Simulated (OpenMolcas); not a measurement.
Pa4+: moving or changing the point charges

Pa4+ among 6 point charges of -1 e arranged as a tetragonal octahedron (D4h), 2.48 Å from the ion, with the axial distance 2.133 Å.

* Program: OpenMolcas
* Method: CASSCF
* Basis: ANO-RCC-VDZP [8s7p5d3f1g]
* Scalar Hamiltonian: DKH2, point nucleus
* Active space: 1 electron in 7 orbitals (5f)
* State averaging: 2S+1 = 2 odd, 7 roots
* Spin-orbit coupling: RASSI with atomic mean-field integrals over the reference wave functions

Runs around this geometry, states (labels of D4, the rotations of D4h). Energies in cm-1 above the lowest state or level, χT in cm3 K/mol.

```
R (Å)  q (e)  Ground state  First state of that spin  First gap with spin-orbit (degeneracies)  Width of lowest J  χT at 300 K
 2.48   -0.5           2B1                  2E 249.1                              325.5 (2, 2)               1096        0.662
 2.48     -1           2B1                  2E 513.3                              613.2 (2, 2)               2144        0.553
 2.59     -1           2B1                  2E 346.3                              537.0 (2, 2)               1850        0.603
 2.91     -1           2B1                   2E 64.1                              409.9 (2, 2)               1257        0.687
```

Taking the width of the lowest J multiplet as R^-n, n = -ln(1257 / 2144) / ln(2.91 / 2.48) = 3.3 between the shortest and longest distance.

Scaling the charges by -0.5 / -1 = 0.50 scales the width of the lowest J multiplet by 1096 / 2144 = 0.51; with fixed orbitals a first-order splitting would follow the charge.

Point charges carry no covalency, so the field is a model and not that of real ligands. No measured value stands beside these numbers.

Timing: 4 timed runs behind this took 2.3 to 2.6 s of wall time each, on one thread of Arm Neoverse V1 (where recorded). Launch command: `OMP_NUM_THREADS=1 MOLCAS_MEM=2252 MOLCAS_PROJECT=a pymolcas a.inp > a.log`. Some hosts were shared with other jobs, which can slow a run.
